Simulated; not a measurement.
Reaction (substitution at a C–S bond): `BCSC[SiH3]` + `C[SiH2]N` → `BCN[SiH2]C` + `[SiH3]CS`

Gas-phase electronic energies from the program, PBE0-D4/def2-TZVP geometries. CBS: MP2 limit from def2 TZ/QZ plus the TZ coupled-cluster correction, frozen cores. Functionals use def2-TZVPP. B3LYP here is the variant with VWN-RPA as its local correlation; programs differ in this. One conformer a species, not always the lowest.

| level | ΔE (kcal/mol) | difference from CCSD(T)/CBS |
| --- | --- | --- |
| PBE-D4 | 8.1 | -1.0 |
| r2SCAN-D4 | 8.6 | -0.5 |
| PBE0-D4 | 8.2 | -0.9 |
| B3LYP-D4 | 7.8 | -1.3 |
| ωB97X-V | 7.9 | -1.2 |
| ωB97M-V | 8.2 | -0.9 |
| B2PLYP | 8.2 | -0.9 |
| PBE | 7.8 | -1.3 |
| r2SCAN | 8.5 | -0.6 |
| PBE0 | 8.0 | -1.1 |
| B3LYP | 7.3 | -1.8 |
| HF/def2-TZVPP | 7.1 | -2.0 |
| MP2/def2-TZVPP | 9.6 | 0.5 |
| SCS-MP2/def2-TZVPP | 8.8 | -0.3 |
| CCSD/def2-TZVPP | 7.8 | -1.3 |
| CCSD(T)/def2-TZVPP | 8.3 | -0.8 |
| HF/def2-QZVPP | 7.0 | -2.1 |
| MP2/def2-QZVPP | 10.0 | 0.9 |
| SCS-MP2/def2-QZVPP | 9.2 | 0.1 |
| HF/CBS(def2) | 7.0 | -2.1 |
| MP2/CBS(def2) | 10.4 | 1.3 |
| CCSD/CBS(def2) | 8.7 | -0.4 |
| CCSD(T)/CBS | 9.1 | 0 |

Largest T1 diagnostic among the species: 0.011.

In def2-TZVPP, CCSD(T) changes the Hartree–Fock value by +1.2 kcal/mol (the triples alone add +0.4 kcal/mol) and MP2 changes it by +2.5 kcal/mol.

CCSD(T)/CBS has its own doubt, a few kJ/mol and more with outer-core shells, so smaller differences from it don't rank the levels.

Wall times of runs on species here (9 to 15 atoms): PBE-D4/def2-TZVPP single point (4 runs), 2.6 to 3.8 s each; B3LYP-D4/def2-TZVPP single point (4 runs), 4.1 to 7 s each; MP2/def2-QZVPP single point (4 runs), 18 to 36 s each; CCSD(T)/def2-TZVPP single point (4 runs), 47 s to 18 min each. They ran on 2 to 4 threads of AMD EPYC 7R43 or Arm Neoverse V1 (where recorded). Some hosts were shared, so the times are rough. The program was a development build.
